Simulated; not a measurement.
Steps of a relaxation of C2H7FSi, SMILES `CC[SiH2]F` with RKS PBE0-D4/def2-TZVP.

```sh
$ dft run in.yaml --threads 2 --pin off --events-out ev --progress --plain --max-ram 32768MiB --backend cuda --devices 0, --max-vram 18GiB
```

```yaml
crystal:
  periodic: [false, false, false]
  atoms:
    - {symbol: C, position_ang: [-0.717136, 1.208702, 0.256301]}
    - {symbol: C, position_ang: [-0.181179, -0.169460, 0.670381]}
    - {symbol: Si, position_ang: [0.842937, -1.034133, -0.647703]}
    - {symbol: F, position_ang: [-0.078557, -1.247966, -1.996311]}
    - {symbol: H, position_ang: [-1.369061, 1.133673, -0.637833]}
    - {symbol: H, position_ang: [-1.312956, 1.678410, 1.065549]}
    - {symbol: H, position_ang: [0.106921, 1.907699, 0.003552]}
    - {symbol: H, position_ang: [0.464529, -0.093585, 1.575241]}
    - {symbol: H, position_ang: [-1.012969, -0.851013, 0.955355]}
    - {symbol: H, position_ang: [2.029977, -0.199398, -1.046932]}
    - {symbol: H, position_ang: [1.292893, -2.389929, -0.177100]}
basis:
  gaussian: {orbitals: def2-TZVP}
hamiltonian: {xc: pbe0, dispersion: d4}
relax: {f_tol: 0.005, max_steps: 150}
```

Positions (Å) and forces (eV/Å) along the path, 6 of 6 steps:

```xyz
11
step=1 energy=-12778.3084 eV
C    -0.717    1.209    0.256   -0.104    0.267   -0.105
C    -0.181   -0.169    0.670    0.003   -0.234    0.196
Si    0.843   -1.034   -0.648   -0.522   -0.029   -0.597
F    -0.079   -1.248   -1.996    0.710    0.147    1.008
H    -1.369    1.134   -0.638    0.315    0.025    0.442
H    -1.313    1.678    1.066    0.294   -0.251   -0.382
H     0.107    1.908    0.004   -0.382   -0.353    0.128
H     0.465   -0.094    1.575   -0.300   -0.003   -0.430
H    -1.013   -0.851    0.955    0.373    0.346   -0.147
H     2.030   -0.199   -1.047   -0.280   -0.207    0.046
H     1.293   -2.390   -0.177   -0.109    0.292   -0.160
11
step=2 energy=-12778.3589 eV
C    -0.713    1.202    0.254   -0.032    0.100   -0.041
C    -0.183   -0.169    0.669    0.067   -0.123    0.045
Si    0.840   -1.026   -0.638   -0.441   -0.059   -0.505
F    -0.068   -1.242   -1.974    0.409    0.101    0.608
H    -1.360    1.128   -0.629    0.091    0.010    0.124
H    -1.300    1.666    1.057    0.083   -0.069   -0.110
H     0.105    1.890    0.004   -0.113   -0.097    0.034
H     0.453   -0.089    1.565   -0.099    0.003   -0.119
H    -1.010   -0.840    0.949    0.118    0.097   -0.049
H     2.014   -0.204   -1.048   -0.063   -0.031    0.032
H     1.288   -2.373   -0.189   -0.019    0.069   -0.019
11
step=3 energy=-12778.3712 eV
C    -0.709    1.197    0.250   -0.007    0.005    0.004
C    -0.180   -0.172    0.668    0.034   -0.025    0.001
Si    0.833   -1.024   -0.637   -0.066    0.011   -0.073
F    -0.067   -1.231   -1.954    0.029    0.001    0.044
H    -1.352    1.122   -0.628   -0.012    0.000   -0.016
H    -1.294    1.659    1.049   -0.010    0.011    0.010
H     0.105    1.882    0.001    0.016    0.008   -0.005
H     0.450   -0.089    1.562    0.001    0.004    0.010
H    -1.004   -0.838    0.944   -0.027   -0.007    0.014
H     1.999   -0.197   -1.041    0.027    0.003    0.003
H     1.282   -2.367   -0.193    0.016   -0.012    0.008
11
step=4 energy=-12778.3714 eV
C    -0.709    1.197    0.251   -0.004    0.011   -0.001
C    -0.181   -0.173    0.668    0.006   -0.012    0.003
Si    0.832   -1.023   -0.639   -0.001   -0.007   -0.005
F    -0.067   -1.232   -1.954   -0.002    0.001   -0.001
H    -1.353    1.123   -0.628   -0.001    0.000   -0.001
H    -1.293    1.661    1.049    0.000    0.001    0.000
H     0.107    1.880    0.001    0.001    0.001   -0.001
H     0.449   -0.089    1.562    0.000    0.001    0.000
H    -1.006   -0.838    0.946   -0.001    0.002    0.000
H     2.001   -0.199   -1.041    0.000    0.006    0.004
H     1.286   -2.365   -0.194    0.002   -0.003    0.003
11
step=5 energy=-12778.3714 eV
C    -0.709    1.197    0.251    0.000    0.004   -0.002
C    -0.181   -0.173    0.668   -0.002   -0.006    0.002
Si    0.831   -1.023   -0.639    0.003    0.002    0.002
F    -0.067   -1.233   -1.954   -0.002   -0.001   -0.003
H    -1.354    1.123   -0.628    0.001    0.000    0.001
H    -1.292    1.661    1.049    0.001   -0.001    0.000
H     0.107    1.880    0.000    0.000   -0.001    0.000
H     0.450   -0.090    1.562    0.001    0.000   -0.001
H    -1.007   -0.838    0.946    0.000    0.002    0.000
H     2.000   -0.197   -1.039   -0.001    0.000    0.001
H     1.287   -2.365   -0.194    0.000    0.001   -0.001
11
step=6 energy=-12778.3714 eV
C    -0.709    1.197    0.250    0.000    0.000    0.000
C    -0.181   -0.174    0.668   -0.002   -0.001    0.000
Si    0.831   -1.023   -0.640    0.001    0.001    0.002
F    -0.067   -1.233   -1.954    0.000   -0.001   -0.001
H    -1.354    1.123   -0.628    0.000    0.000    0.000
H    -1.292    1.662    1.049    0.001    0.000    0.000
H     0.108    1.880    0.000    0.000   -0.001    0.000
H     0.449   -0.090    1.562    0.000    0.000    0.000
H    -1.008   -0.838    0.946    0.000    0.001    0.000
H     1.999   -0.196   -1.039   -0.001    0.000    0.000
H     1.288   -2.365   -0.194    0.000    0.001   -0.001
```

Run time 22 s (2 threads of an AMD EPYC 7R13 on a shared host and a share of an NVIDIA H100 80 GB); peak host memory 0.83 GiB.
